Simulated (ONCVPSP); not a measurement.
## chromium (Cr): ONCV pseudisation with LDA (Perdew-Zunger), scalar-relativistic reference atom.

ONCVPSP 4.0.1 input, shortened (lines: element, Z, core and valence counts, functional; n l f; lmax; l rc ep ncon nbas qcut; lloc lpopt rc5 dvloc0; l nproj debl; icmod fcfact rcfact), LDA (Perdew-Zunger), scalar-relativistic:

```
  Cr 24.00    3    4        3      upf
    1    0    2.00
    2    0    2.00
    2    1    6.00
    3    0    2.00
    3    1    6.00
    3    2    5.00
    4    1    1.00
    2
    0    1.50    0.00    4    8    6.60
    1    1.55    0.00    4    7    9.30
    2    1.75    0.00    4    8    9.20
    0    5    1.50    0.00
    0    0    1.30
    1    2    0.50
    2    3    1.00
    3    6.00    1.70
```

All-electron outer shells of the reference configuration (LDA (Perdew-Zunger), scalar-relativistic, ld1.x):

```
shell  level (eV)  outermost node (bohr)  outermost maximum (bohr)
   2p     -561.60                      –                      0.20
   3s      -74.96                   0.36                      0.78
   3p      -46.76                   0.33                      0.80
   3d       -4.49                      –                      0.84
   4p       -1.85                   1.24                      3.70
```

(1) Estimate the cutoffs (Ha) at which the residual kinetic energy of the hardest occupied pseudo-wave falls to 1 and 0.1 mHa per electron.

(2) Does the potential have ghost states?

(3) Which valence shell sets the plane-wave cutoff?

Answers

(1) 32 Ha and 36 Ha.

(2) No bound ghost flagged; no localised positive-energy state flagged.

(3) 3d: 32 Ha for 1 mHa per electron, against 27 Ha for 3p.

Its largest configuration-test error is +11 meV (3s2 3p6 3d4 4p0). 2 of 4 tests not solved or not reliable.

Run time: the ONCVPSP run behind this took 2.4 s of wall time on one thread (processor not recorded).
